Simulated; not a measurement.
```yaml
crystal:
  periodic: [false, false, false]
  atoms:
    - {symbol: Se, position_ang: [-2.099842, 0.168937, 0.231321]}
    - {symbol: Se, position_ang: [0.433316, -3.298056, -0.005377]}
    - {symbol: Se, position_ang: [0.947037, 2.057746, -0.488086]}
    - {symbol: Se, position_ang: [-1.267615, 2.206179, 0.519141]}
    - {symbol: Se, position_ang: [1.680425, 0.162280, 0.536951]}
    - {symbol: Se, position_ang: [0.306678, -1.297086, -0.793949]}
basis:
  gaussian: {orbitals: def2-TZVP, initial_orbitals: start.molden}
total_charge: 1
magnetization: {spin_polarized: true, initial_magnetization: 1}
hamiltonian: {xc: pbe0, dispersion: d4}
scf: {omitted_lower_state_checks: [starts]}
output: {orbitals: {seedname: orbitals}}
```

The file start.molden holds the orbitals of an earlier run on this structure, at another level or in another basis.

```sh
$ dft run in.yaml --threads 4 --pin off --events-out ev --progress --plain --max-ram 4787MiB
```

Question: Does this run fit into the memory that it is given?

Answer: No. It has 288 basis functions, and the program plans for 6 GiB where 5 GiB are given.

Timing: the PBE0-D4/def2-TZVP single point behind this (6 atoms in its input) lasted 2.3 s of wall time on 4 threads of Arm Neoverse V1. The host was shared, and the program was a development build.
